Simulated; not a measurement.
**A relaxation, step by step**

C3H3LiN (charge +1), singlet, PBE0-D4/def2-TZVP. Settings:

```yaml
hamiltonian: {xc: pbe0, dispersion: d4}
relax: {f_tol: 0.005, max_steps: 200}
```

Start:

```xyz
8
angstrom
Li -0.1601 -0.1263 -3.8508
C 0.5023 -0.2765 1.4524
C -0.3697 0.3078 0.5975
C -0.2754 0.1494 -0.8115
N -0.2226 0.0365 -1.9787
H 1.3335 -0.9082 1.1034
H 0.3929 -0.1254 2.5370
H -1.2008 0.9425 0.9507
```

| step | energy less the last (meV) | largest force component (eV/Å) |
| --- | --- | --- |
| 1 | 63.7 | 2.560 |
| 2 | 2.2 | 0.233 |
| 3 | 0.4 | 0.043 |
| 4 | 0.4 | 0.046 |
| 5 (rejected trial) | 0.7 | 0.080 |
| 6 | 0.0 | 0.010 |
| 7 | 0.0 | 0.004 |

Step 2, positions (Å) and forces (eV/Å):

| atom | x | y | z | Fx | Fy | Fz |
| --- | --- | --- | --- | --- | --- | --- |
| Li1 | -0.156 | -0.129 | -3.817 | -0.001 | 0.001 | 0.014 |
| C2 | 0.497 | -0.272 | 1.436 | -0.082 | 0.041 | -0.102 |
| C3 | -0.367 | 0.310 | 0.597 | 0.012 | -0.014 | 0.233 |
| C4 | -0.271 | 0.148 | -0.805 | 0.009 | 0.006 | 0.121 |
| N5 | -0.218 | 0.035 | -1.949 | 0.011 | -0.013 | -0.093 |
| H6 | 1.315 | -0.897 | 1.085 | -0.113 | 0.097 | 0.054 |
| H7 | 0.391 | -0.128 | 2.508 | 0.031 | -0.028 | -0.155 |
| H8 | -1.191 | 0.932 | 0.946 | 0.133 | -0.089 | -0.072 |

Step 3, positions (Å) and forces (eV/Å):

| atom | x | y | z | Fx | Fy | Fz |
| --- | --- | --- | --- | --- | --- | --- |
| Li1 | -0.152 | -0.129 | -3.813 | 0.000 | 0.000 | 0.006 |
| C2 | 0.492 | -0.274 | 1.433 | 0.028 | 0.028 | -0.015 |
| C3 | -0.372 | 0.305 | 0.600 | -0.002 | 0.043 | 0.025 |
| C4 | -0.272 | 0.146 | -0.802 | -0.007 | -0.006 | 0.001 |
| N5 | -0.217 | 0.034 | -1.946 | 0.008 | -0.006 | -0.017 |
| H6 | 1.311 | -0.889 | 1.080 | -0.012 | -0.024 | 0.004 |
| H7 | 0.395 | -0.128 | 2.501 | 0.003 | -0.017 | 0.007 |
| H8 | -1.184 | 0.935 | 0.946 | -0.019 | -0.018 | -0.011 |

Step 4, positions (Å) and forces (eV/Å):

```
atom       x       y       z      Fx      Fy      Fz
 Li1  -0.152  -0.129  -3.813   0.000   0.000   0.007
  C2   0.492  -0.274   1.433   0.028   0.028  -0.013
  C3  -0.372   0.305   0.600  -0.007   0.046   0.024
  C4  -0.273   0.146  -0.802   0.002  -0.010   0.025
  N5  -0.216   0.034  -1.945   0.004  -0.005  -0.043
  H6   1.311  -0.889   1.080  -0.014  -0.023   0.002
  H7   0.395  -0.128   2.501   0.003  -0.017   0.007
  H8  -1.185   0.935   0.947  -0.018  -0.019  -0.009
```

Last step (7):

```xyz
8
angstrom
Li -0.1491 -0.1322 -3.8101
C 0.4935 -0.2706 1.4307
C -0.3718 0.3111 0.6013
C -0.2733 0.1490 -0.8003
N -0.2145 0.0328 -1.9439
H 1.3069 -0.8910 1.0741
H 0.3985 -0.1328 2.5007
H -1.1902 0.9336 0.9474
```

Hardware: 4 CPU threads of an Arm Neoverse V2, shared host. Wall time about 10 s.
